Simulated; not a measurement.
Nudged elastic band run: H7O4PSn

Input file:

```yaml
crystal:
  periodic: [false, false, false]
  atoms:
    - { symbol: Sn, position_ang: [-0.158012, -0.31542, 0.087511] }
    - { symbol: O, position_ang: [-0.364861, -0.398003, 2.041321] }
    - { symbol: H, position_ang: [-0.642428, 0.458069, 2.392295] }
    - { symbol: O, position_ang: [1.676799, -0.242246, -0.617992] }
    - { symbol: H, position_ang: [1.979047, -1.124388, -0.871208] }
    - { symbol: O, position_ang: [-1.108638, 1.312164, -0.482641] }
    - { symbol: H, position_ang: [-0.807188, 1.615035, -1.348774] }
    - { symbol: O, position_ang: [-0.86887, -2.00422, -0.628164] }
    - { symbol: H, position_ang: [-1.55596, -2.368925, -0.055953] }
    - { symbol: P, position_ang: [1.918601, 2.739261, 1.525701] }
    - { symbol: H, position_ang: [2.48302, 1.786069, 0.624754] }
    - { symbol: H, position_ang: [0.695635, 2.828072, 0.789639] }
    - { symbol: H, position_ang: [1.411255, 1.721834, 2.392112] }
basis:
  gaussian: { orbitals: def2-SVP }
hamiltonian:
  xc: pbe0
  dispersion: d4
neb:
  order_check: false
  images: 7
  f_tol: 0.05
  max_iterations: 60
  final_atoms:
    - { symbol: Sn, position_ang: [0.53494826, 0.38999406, 0.01088281] }
    - { symbol: O, position_ang: [-0.95017734, 0.21408045, 2.17058427] }
    - { symbol: H, position_ang: [-1.57945321, 0.56993952, 1.50570332] }
    - { symbol: O, position_ang: [1.10916153, 0.34628983, -1.88885997] }
    - { symbol: H, position_ang: [1.19945085, -0.57225733, -2.17278971] }
    - { symbol: O, position_ang: [-1.32048703, 1.14202411, -0.17611084] }
    - { symbol: H, position_ang: [-1.61481311, 1.13510663, -1.09456675] }
    - { symbol: O, position_ang: [0.49923025, -1.54579474, 0.41224409] }
    - { symbol: H, position_ang: [0.01481721, -1.65265903, 1.24245229] }
    - { symbol: P, position_ang: [2.0069069, 1.92488652, 1.31150249] }
    - { symbol: H, position_ang: [2.90257162, 0.84484489, 1.59223796] }
    - { symbol: H, position_ang: [2.69980661, 2.29171648, 0.11586083] }
    - { symbol: H, position_ang: [-0.84356253, 0.9191306, 2.81946021] }
  initial_path:
    images:
      - { positions_ang: [[-0.158012, -0.31542, 0.087511], [-0.364861, -0.398003, 2.041321], [-0.642428, 0.458069, 2.392295], [1.676799, -0.242246, -0.617992], [1.979047, -1.124388, -0.871208], [-1.108638, 1.312164, -0.482641], [-0.807188, 1.615035, -1.348774], [-0.86887, -2.00422, -0.628164], [-1.55596, -2.368925, -0.055953], [1.918601, 2.739261, 1.525701], [2.48302, 1.786069, 0.624754], [0.695635, 2.828072, 0.789639], [1.411255, 1.721834, 2.392112]] }
      - { positions_ang: [[-0.1163181, -0.23838962, 0.06579865], [-0.27558731, -0.29640855, 2.10862807], [-0.71087985, 0.27315188, 2.45500428], [1.72298811, -0.17908449, -0.62322686], [2.03178803, -1.07794458, -0.84009282], [-1.06366505, 1.37824035, -0.5293621], [-1.07591858, 1.54445523, -1.23585666], [-0.87430424, -1.90867193, -0.63301043], [-1.50325469, -2.29864006, -0.01076589], [1.79491807, 2.60410291, 1.36081643], [2.49117727, 1.78355844, 0.88601092], [1.00011264, 2.85051036, 0.52821236], [1.23734371, 1.57242206, 2.31644503]] }
      - { positions_ang: [[-0.07462421, -0.16135923, 0.0440863], [-0.18631362, -0.1948141, 2.17593515], [-0.77933169, 0.08823475, 2.51771357], [1.76917723, -0.11592298, -0.62846171], [2.08452905, -1.03150117, -0.80897764], [-1.01869211, 1.4443167, -0.57608319], [-1.34464917, 1.47387545, -1.12293932], [-0.87973848, -1.81312387, -0.63785686], [-1.45054939, -2.22835511, 0.03442123], [1.67123514, 2.46894482, 1.19593186], [2.49933454, 1.78104788, 1.14726783], [1.30459029, 2.87294873, 0.26678573], [1.06343241, 1.42301013, 2.24077806]] }
      - { positions_ang: [[-0.03293031, -0.08432885, 0.02237396], [-0.09703993, -0.09321966, 2.24324222], [-0.84778354, -0.09668237, 2.58042285], [1.81536634, -0.05276147, -0.63369657], [2.13727008, -0.98505775, -0.77786246], [-0.97371916, 1.51039305, -0.62280429], [-1.61337975, 1.40329568, -1.01002198], [-0.88517272, -1.7175758, -0.64270329], [-1.39784408, -2.15807017, 0.07960834], [1.54755221, 2.33378674, 1.0310473], [2.50749181, 1.77853732, 1.40852475], [1.60906793, 2.89538709, 0.00535909], [0.88952112, 1.27359819, 2.16511109]] }
      - { positions_ang: [[0.00876359, -0.00729847, 0.00066161], [-0.00776624, 0.00837479, 2.31054929], [-0.91623539, -0.2815995, 2.64313213], [1.86155545, 0.01040004, -0.63893142], [2.19001111, -0.93861434, -0.74674728], [-0.92874621, 1.5764694, -0.66952538], [-1.88211034, 1.33271591, -0.89710465], [-0.89060695, -1.62202773, -0.64754972], [-1.34513877, -2.08778522, 0.12479545], [1.42386927, 2.19862865, 0.86616273], [2.51564908, 1.77602675, 1.66978167], [1.91354558, 2.91782546, -0.25606755], [0.71560982, 1.12418626, 2.08944412]] }
      - { positions_ang: [[0.14030975, 0.09202466, 0.00321691], [-0.24336902, 0.05980121, 2.27555804], [-1.08203984, -0.06871474, 2.35877493], [1.67345697, 0.09437249, -0.95141356], [1.94237104, -0.84702508, -1.10325789], [-1.02668142, 1.46785808, -0.54617175], [-1.81528603, 1.28331359, -0.94647017], [-0.54314765, -1.60296949, -0.38260127], [-1.00514978, -1.97900367, 0.40420966], [1.56962868, 2.13019312, 0.97749767], [2.61237972, 1.54323129, 1.65039574], [2.11011084, 2.76129821, -0.16308545], [0.32581674, 1.07292234, 2.27194814]] }
      - { positions_ang: [[0.27185592, 0.1913478, 0.00577221], [-0.47897179, 0.11122762, 2.24056678], [-1.2478443, 0.14417001, 2.07441773], [1.48535849, 0.17834494, -1.2638957], [1.69473098, -0.75543583, -1.4597685], [-1.12461662, 1.35924676, -0.42281811], [-1.74846172, 1.23391127, -0.9958357], [-0.19568835, -1.58391124, -0.11765281], [-0.66516078, -1.87022212, 0.68362387], [1.71538809, 2.06175758, 1.08883261], [2.70911035, 1.31043582, 1.63100981], [2.30667609, 2.60477097, -0.07010336], [-0.06397635, 1.02165843, 2.45445216]] }
      - { positions_ang: [[0.40340209, 0.29067093, 0.00832751], [-0.71457457, 0.16265404, 2.20557552], [-1.41364876, 0.35705477, 1.79006053], [1.29726001, 0.26231739, -1.57637783], [1.44709091, -0.66384658, -1.8162791], [-1.22255183, 1.25063543, -0.29946447], [-1.68163742, 1.18450895, -1.04520122], [0.15177095, -1.56485299, 0.14729564], [-0.32517179, -1.76144058, 0.96303808], [1.86114749, 1.99332205, 1.20016755], [2.80584099, 1.07764036, 1.61162388], [2.50324135, 2.44824372, 0.02287873], [-0.45376944, 0.97039451, 2.63695619]] }
      - { positions_ang: [[0.53494826, 0.38999406, 0.01088281], [-0.95017734, 0.21408045, 2.17058427], [-1.57945321, 0.56993952, 1.50570332], [1.10916153, 0.34628983, -1.88885997], [1.19945085, -0.57225733, -2.17278971], [-1.32048703, 1.14202411, -0.17611084], [-1.61481311, 1.13510663, -1.09456675], [0.49923025, -1.54579474, 0.41224409], [0.01481721, -1.65265903, 1.24245229], [2.0069069, 1.92488652, 1.31150249], [2.90257162, 0.84484489, 1.59223796], [2.69980661, 2.29171648, 0.11586083], [-0.84356253, 0.9191306, 2.81946021]] }
```

Command:

```bash
$ dft run input.yaml --threads 4 --pin off --max-ram 5120MiB --backend cpu --events-out ev --progress --plain --runs-dir out
```

Output, in part (warnings, iteration lines, the closing report on the highest movable image, with atoms numbered from 0):

```
NEB end point (image 0): max|allowed force component| = 1.545e-2 eV/Å (the criterion of neb.relax_end_points is 1.000e-2)
NEB end point (image 8): max|allowed force component| = 2.848e-2 eV/Å (the criterion of neb.relax_end_points is 1.000e-2)
NEB iter   1: max|band force component| = 5.421e1 eV/Å  barrier→ = 15.5742 eV  barrier← = 16.5231 eV  Δτ_max = 0.2000 Å  (248 SCF iters)
NEB iter   2: max|band force component| = 8.828e0 eV/Å  barrier→ = 2.1148 eV  barrier← = 3.0637 eV  Δτ_max = 0.2000 Å  (214 SCF iters)
NEB iter   3: max|band force component| = 4.559e0 eV/Å  barrier→ = 1.2598 eV  barrier← = 2.2087 eV  Δτ_max = 0.2000 Å  (204 SCF iters)
NEB iter   4: max|band force component| = 2.056e0 eV/Å  barrier→ = 0.7076 eV  barrier← = 1.6565 eV  Δτ_max = 0.1981 Å  (202 SCF iters)
NEB iter   5: max|band force component| = 8.749e-1 eV/Å  barrier→ = 0.6171 eV  barrier← = 1.5660 eV  Δτ_max = 0.1345 Å  (200 SCF iters)
NEB iter   6: max|band force component| = 5.390e-1 eV/Å  barrier→ = 0.4961 eV  barrier← = 1.4450 eV  Δτ_max = 0.1527 Å  (189 SCF iters)
NEB iter   7: max|band force component| = 3.985e-1 eV/Å  barrier→ = 0.4652 eV  barrier← = 1.4141 eV  CI = image 3  Δτ_max = 0.2000 Å  (191 SCF iters)
NEB iter   8: max|band force component| = 1.084e0 eV/Å  barrier→ = 0.8005 eV  barrier← = 1.7495 eV  CI = image 3  Δτ_max = 0.1004 Å  (199 SCF iters)
NEB iter   9: max|band force component| = 5.473e-1 eV/Å  barrier→ = 0.8510 eV  barrier← = 1.8000 eV  CI = image 3  Δτ_max = 0.1990 Å  (184 SCF iters)
NEB iter  10: max|band force component| = 5.442e-1 eV/Å  barrier→ = 0.9791 eV  barrier← = 1.9280 eV  CI = image 3  Δτ_max = 0.1995 Å  (198 SCF iters)
NEB iter  11: max|band force component| = 1.482e0 eV/Å  barrier→ = 0.9308 eV  barrier← = 1.8797 eV  CI = image 3  Δτ_max = 0.1003 Å  (195 SCF iters)
NEB iter  12: max|band force component| = 3.843e-1 eV/Å  barrier→ = 0.9130 eV  barrier← = 1.8619 eV  CI = image 3  Δτ_max = 0.1998 Å  (186 SCF iters)
NEB iter  13: max|band force component| = 1.824e-1 eV/Å  barrier→ = 0.8984 eV  barrier← = 1.8473 eV  CI = image 3  Δτ_max = 0.2000 Å  (189 SCF iters)
NEB iter  14: max|band force component| = 2.159e-1 eV/Å  barrier→ = 0.8888 eV  barrier← = 1.8377 eV  CI = image 3  Δτ_max = 0.0991 Å  (186 SCF iters)
NEB iter  15: max|band force component| = 2.237e-1 eV/Å  barrier→ = 0.8843 eV  barrier← = 1.8332 eV  CI = image 3  Δτ_max = 0.0501 Å  (185 SCF iters)
NEB iter  16: max|band force component| = 8.854e-2 eV/Å  barrier→ = 0.8812 eV  barrier← = 1.8301 eV  CI = image 3  Δτ_max = 0.0996 Å  (185 SCF iters)
NEB iter  17: max|band force component| = 8.929e-2 eV/Å  barrier→ = 0.8790 eV  barrier← = 1.8279 eV  CI = image 3  Δτ_max = 0.0499 Å  (184 SCF iters)
NEB iter  18: max|band force component| = 6.464e-2 eV/Å  barrier→ = 0.8776 eV  barrier← = 1.8265 eV  CI = image 3  Δτ_max = 0.0504 Å  (187 SCF iters)
NEB iter  19: max|band force component| = 1.856e-1 eV/Å  barrier→ = 0.8767 eV  barrier← = 1.8257 eV  CI = image 3  Δτ_max = 0.0250 Å  (183 SCF iters)
NEB iter  20: max|band force component| = 6.543e-2 eV/Å  barrier→ = 0.8760 eV  barrier← = 1.8250 eV  CI = image 3  Δτ_max = 0.0501 Å  (186 SCF iters)
NEB iter  21: max|band force component| = 7.215e-2 eV/Å  barrier→ = 0.8756 eV  barrier← = 1.8245 eV  CI = image 3  Δτ_max = 0.0250 Å  (183 SCF iters)
NEB iter  22: max|band force component| = 7.503e-2 eV/Å  barrier→ = 0.8753 eV  barrier← = 1.8242 eV  CI = image 3  Δτ_max = 0.0125 Å  (185 SCF iters)
NEB iter  23: max|band force component| = 3.486e-2 eV/Å  barrier→ = 0.8752 eV  barrier← = 1.8241 eV  CI = image 3  Δτ_max = 0.0000 Å  (380 SCF iters)
Total energy: -23400.95050601 eV, -859.9690693619 hartree
Atom 0 at     0.223180     0.211510     0.129147 Å, force    -0.000864    -0.002614     0.003421 eV/Å
Atom 1 at    -0.064791     0.032169     2.205902 Å, force    -0.010033     0.021378    -0.005764 eV/Å
Atom 2 at    -0.971072    -0.005452     2.548893 Å, force     0.002871    -0.012854     0.002304 eV/Å
Atom 3 at     1.981339    -0.448174    -0.501883 Å, force     0.004441     0.004467     0.002931 eV/Å
Atom 4 at     1.833527    -1.220389    -1.065485 Å, force    -0.004186    -0.000301     0.000580 eV/Å
Atom 5 at    -0.788938     1.623263    -0.815899 Å, force     0.000168     0.006622     0.000044 eV/Å
Atom 6 at    -1.503513     1.198327    -1.311380 Å, force     0.000371    -0.004688     0.000510 eV/Å
Atom 7 at    -0.981231    -1.284289    -0.384193 Å, force    -0.001327    -0.002700    -0.002105 eV/Å
Atom 8 at    -0.854005    -2.066300     0.164943 Å, force     0.000632     0.000555     0.001073 eV/Å
Atom 9 at     1.621475     2.296861     1.512890 Å, force     0.005783    -0.004512     0.002880 eV/Å
Atom 10 at     2.611290     1.606208     0.759085 Å, force     0.002645     0.001617    -0.002015 eV/Å
Atom 11 at     0.926255     2.912374     0.434330 Å, force    -0.003121    -0.000640    -0.002403 eV/Å
Atom 12 at     0.624884     1.151193     2.172251 Å, force     0.002621    -0.006331    -0.001455 eV/Å
Dipole moment:    -0.360151    -0.393343     0.175505 e Å
```

The run converged. Neighbouring images differ by up to 1.3 eV, so the band resolves the path poorly. A vibrational analysis at the climbing image gives one clearly imaginary mode, 1152i cm⁻¹: a first-order saddle point. The orbitals stay closed-shell, which can raise the energy where a bond breaks towards radicals; this wasn't checked here.

Final band (atoms are numbered from 1 in the order of the input):

| image | path coordinate (Å) | energy (eV) | Sn1–O2 (Å) | P10–H13 (Å) | Sn1–P10 (Å) |
| --- | --- | --- | --- | --- | --- |
| 0 | 0.00 | 0.00 | 1.97 | 1.43 | 3.96 |
| 1 | 0.89 | 0.03 | 1.97 | 1.43 | 3.83 |
| 2 | 1.78 | 0.16 | 1.98 | 1.44 | 3.42 |
| 3 | 2.67 | 0.88 | 2.10 | 1.66 | 2.87 |
| 4 | 4.28 | -0.42 | 2.68 | 2.63 | 2.51 |
| 5 | 5.89 | -0.60 | 3.13 | 2.69 | 2.50 |
| 6 | 7.50 | -0.75 | 2.75 | 2.94 | 2.50 |
| 7 | 9.11 | -0.93 | 2.63 | 3.39 | 2.50 |
| 8 | 10.71 | -0.95 | 2.63 | 3.38 | 2.49 |

The run took 7.2 min on 4 threads of Arm Neoverse V2, on a shared host, peak memory 0.44 GiB.
